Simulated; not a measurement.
Kinetic energies: the exact non-interacting value of the Kohn-Sham orbitals and orbital-free approximations, as 100 (|E| - |E exact|)/|E exact|, negative where the magnitude is too small. Species: C4+ [He]; At2+ [Hg] 6p3; Al9+ [He] 2s2; Lu2+ [Xe] 4f14 6s1; Cr+ [Ar] 3d5. Calculated with a radial shooting solver on a logarithmic mesh with Libxc functionals: non-relativistic Kohn-Sham, exchange-only B88, spin-polarised, spherical densities, point nucleus. Every spin shell is full or empty, so the densities are truly spherical. Functionals are evaluated on that one density, not self-consistently.

| functional | C4+ | At2+ | Al9+ | Lu2+ | Cr+ |
|---|---|---|---|---|---|
| exact (hartree) | 32.3394 | 21266.0 | 191.631 | 13851.9 | 1043.23 |
| Thomas-Fermi | -8.98 | -4.51 | -10.94 | -4.86 | -6.71 |
| von Weizsacker | 0.00 | -65.32 | -12.12 | -63.10 | -46.58 |
| TF + vW/9 | +2.13 | -0.66 | -1.18 | -0.76 | -0.78 |
| TF + vW/5 | +11.02 | +2.42 | +6.64 | +2.52 | +3.97 |
| LC94 | +1.68 | +0.04 | -1.12 | -0.05 | -0.03 |
| APBEK | +1.54 | +0.06 | -1.09 | -0.01 | +0.07 |
| revAPBEK | +2.43 | +0.19 | -0.34 | +0.13 | +0.35 |
| Perdew 92 | +2.15 | -0.65 | -1.16 | -0.75 | -0.77 |
| Thakkar | +1.90 | -0.78 | -0.95 | -0.80 | -0.39 |
| Pearson | -2.86 | -0.81 | -5.15 | -0.93 | -1.37 |
| LKT | +61.73 | +15.56 | +49.22 | +16.61 | +25.84 |
| PG1 | +54.32 | +12.13 | +42.09 | +12.95 | +20.63 |
| DePristo-Kress | +2.21 | -0.19 | -2.35 | -0.25 | -0.10 |

Run times: 5 timed runs behind this took 0.07 to 0.34 s of wall time each (median 0.16 s), on one thread (processor not recorded).
